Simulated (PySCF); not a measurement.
**17O shieldings along a series**

GIAO PBE0/pcSseg-1 on GFN2-xTB geometries (PySCF 2.14, gas phase, non-relativistic):

```csv
SMILES,HOMO–LUMO gap (eV),σ(O) (ppm)
C[SiH](C)[SiH2][C@@H](C=O)CF,6.54,-339.1
C[SiH2][SiH2][C@@H](F)C=O,6.32,-308.4
C[SiH2][Si@@H](C)[SiH2][C@@H](F)C=O,6.37,-336.5
C[SiH](C)[SiH2][C@@H](F)[SiH2]C=O,5.51,-615.8
C[Si@@H]([SiH3])[SiH2][C@@H](F)C=O,6.35,-342.8
C[Si@@H]1C[C@](F)(C=O)[SiH2]1,6.15,-277.5
C[SiH](C)[Si@@H](F)[C@@H](F)C=O,6.36,-355.7
C[SiH](C)[Si@@H](C)[C@H](F)C=O,6.45,-328.7
C[SiH](C)[SiH2][C@H](C=O)[SiH2]F,6.54,-348.0
C[SiH](C)[SiH2]CC=O,6.60,-331.4
C[SiH](C)[SiH2][Si@@H](F)C=O,5.29,-604.5
```

Question: Fit σ(O) as a line in the HOMO–LUMO gap. How well does it hold?

Answer: σ = -1881.2 + 241.0 x, with x in eV; correlation +0.90, rms deviation 48.6 ppm, largest 121.4 ppm at `C[Si@@H]1C[C@](F)(C=O)[SiH2]1`. A larger gap weakens the paramagnetic term, which raises σ.

Question: A further member, `C[SiH](C)C[C@@H](F)C=O`, has x = 6.56. What does the line predict, and what does the calculation give?

Answer: The line gives -300.2 ppm; the calculation -352.1 ppm, a difference of -51.9 ppm, within the usual scatter of the fit.

Run times: 12 timed runs behind this (PBE0/pcSseg-1 NMR shielding; inputs of 16 to 22 atoms) took 49 s to 2.2 min of wall time each (median 76 s), on one thread of Arm Neoverse N1 or Arm Neoverse V2. The hosts were shared with other jobs.
